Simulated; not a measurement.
Reactions of `S[CH2][GaH2]`.

Gas-phase electronic energies from the program, PBE0-D4/def2-TZVP geometries. CCSD(T)/CBS is the MP2 limit (def2-TZVPP, def2-QZVPP) plus CCSD(T) − MP2 in def2-TZVPP, frozen cores. This one scheme is used for every species. Functionals use def2-TZVPP. For Ga outer-core shells are correlated without core-valence functions, which leaves a few kJ/mol of doubt a bond. Scalar relativity is left out up to krypton. Each species was taken in one conformer, which may not be the lowest. Close contacts that the SMILES don't draw, and that count in the energies: Ga···S 2.62 Å in `S[CH2][GaH2]`.

```csv
reaction,ωB97M-V (kJ/mol),CCSD/CBS(def2) (kJ/mol),PBE0-D4 (kJ/mol)
`S[CH2][GaH2]` + HCl → `[Cl][GaH2]` + CH₃SH,-132,-130,-129
`S[CH2][GaH2]` + H₂O → `[OH][GaH2]` + CH₃SH,-70,-67,-63
`S[CH2][GaH2]` + `OBCl` → `SCOBCl` + `[GaH3]`,85,94,90
`S[CH2][GaH2]` + H₂O → `O[CH2][GaH2]` + H₂S,72,77,79
`S[CH2][GaH2]` + `CNC(O)F` → `CN[C](O)(F)[GaH2]` + CH₃SH,37,40,41
`S[CH2][GaH2]` + `PP` → `P[PH][GaH2]` + CH₃SH,-47,-49,-57
`S[CH2][GaH2]` + `NCS` → `NC(S)CS` + `[GaH3]`,25,31,29
```

Q: Give the CCSD(T)/CBS values in the same order. (Best estimate.)

A: the program gave: -124, -62, 98, 83, 42, -50, 32 kJ/mol.

Largest T1 diagnostic: 0.015, for `[OH][GaH2]`.

Wall-clock times of runs on species here: PBE0-D4/def2-TZVP vibrational analysis (15 runs), 0.8 s to 3.7 min each. They ran on 2 to 4 threads of various AMD EPYC, Arm Neoverse and Intel Xeon processors (where recorded), plus one NVIDIA H100 GPU for one of the runs. Some shared hosts and GPUs; development build.
